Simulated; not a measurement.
A set of 12 reactions (ligand exchange), with CCSD(T)/CBS values in kJ/mol:

```csv
reaction,ΔE
`B[SiH2]CCl` + HCl → `ClC[SiH2]Cl` + BH₃,-116.9
`[SiH3]/C=C\[SiH2]Cl` + `S[SiH2]Cl` → `Cl[SiH2]S[SiH2]Cl` + `C=C[SiH3]`,-72.3
`CB[SiH2]S` + H₂Te → `S[SiH2][TeH]` + `BC`,-77.8
`OB(F)F` + NH₃ → `NB(F)F` + H₂O,14.8
`[OH][AlH][SiH2]P` + `FBS` → `[OH][AlH][S]BF` + `[SiH3]P`,-121.8
`BN1C[SiH2]1` + `OCO` → `BOCO` + `C1N[SiH2]1`,4.3
`B[SiH2]BO` + `N[SiH2]F` → `B[SiH2]N[SiH2]F` + `BO`,-61.7
`O[SiH](F)[AlH2]` + `CN[SiH2]O` → `CN([SiH2]O)[SiH](O)F` + `[AlH3]`,-96.0
`C[SiH2]S[SiH3]` + `[SiH3]S` → `[SiH3]S[SiH2]S[SiH3]` + CH₄,-79.2
`CB[SiH2]S` + `[OH][AlH2]` → `[AlH2][O][SiH2]S` + `BC`,-136.1
`B[Se]C(C)O` + H₂Te → `B[TeH]` + `CC(O)[SeH]`,31.6
`FC1([SiH3])C[SiH2]1` + `C=C(S)Cl` → `C=C(Cl)S[SiH3]` + `FC1C[SiH2]1`,-56.0
```

Gas-phase electronic energies from the program, PBE0-D4/def2-TZVP geometries. CCSD(T)/CBS is the MP2 limit (def2-TZVPP, def2-QZVPP) plus CCSD(T) − MP2 in def2-TZVPP, frozen cores. This one scheme is used for every species. DFT in def2-TZVPP. B3LYP here is the variant with VWN-RPA as its local correlation; programs differ in this. Elements past krypton have def2 core potentials. For Se, Te outer-core shells are correlated without core-valence functions, which leaves a few kJ/mol of doubt a bond. Scalar relativity is left out up to krypton. Each species was taken in one conformer, which may not be the lowest. Close contacts that the SMILES don't draw, and that count in the energies: Cl···B 2.22 Å in `B[SiH2]CCl`; F···Al 2.04 Å in `[OH][AlH][S]BF`.

Question: Give the mean, mean absolute and largest difference (level minus CCSD(T)/CBS, kJ/mol) for: PBE-D4, r2SCAN-D4, PBE0-D4, B3LYP-D4, ωB97X-V, ωB97M-V, r2SCAN, HF/def2-TZVPP, MP2/def2-TZVPP, SCS-MP2/def2-TZVPP, CCSD/def2-TZVPP, CCSD(T)/def2-TZVPP, HF/CBS(def2), CCSD/CBS(def2). (Estimate.)

Answer: Computed: 
```tsv
level	mean	mean absolute	largest
PBE-D4	10.8	11.5	28.5
r2SCAN-D4	3.0	3.3	8.8
PBE0-D4	6.3	7.4	16.5
B3LYP-D4	2.3	3.1	12.7
ωB97X-V	2.1	2.3	7.5
ωB97M-V	-0.3	2.4	-5.4
r2SCAN	3.5	3.7	8.3
HF/def2-TZVPP	-4.3	10.6	-52.3
MP2/def2-TZVPP	-4.1	4.9	-10.6
SCS-MP2/def2-TZVPP	-3.0	4.3	-11.5
CCSD/def2-TZVPP	1.9	3.4	9.4
CCSD(T)/def2-TZVPP	2.1	2.7	8.0
HF/CBS(def2)	-5.0	11.0	-53.5
CCSD/CBS(def2)	-0.2	1.8	-7.9
```

The largest T1 diagnostic in the set is 0.016, for `B[SiH2]BO` (customary mark 0.02).

CCSD(T)/CBS is a level of theory with its own doubt, and the functionals carry their triple-zeta basis error, so these figures describe this set and don't rank the functionals.

Wall-clock times of runs on species here (2 to 15 atoms): PBE-D4/def2-TZVPP single point (45 runs), 0.25 to 8 s each on 2 to 4 threads, plus one NVIDIA H100 GPU for 2 of the runs; B97M-V/def2-TZVPP single point (37 runs), 0.55 to 16 s each on 2 to 4 threads; wB97M-V/def2-TZVPP single point (45 runs), 0.55 to 23 s each on 2 to 4 threads, plus one NVIDIA H100 GPU for 2 of the runs; PBE0-D4/def2-TZVP vibrational analysis (37 runs), 0.8 s to 4 min each on 2 to 4 threads. They ran on various AMD EPYC, Arm Neoverse and Intel Xeon processors (where recorded). Some hosts and some GPUs were shared, so the times are rough. The program was a development build.
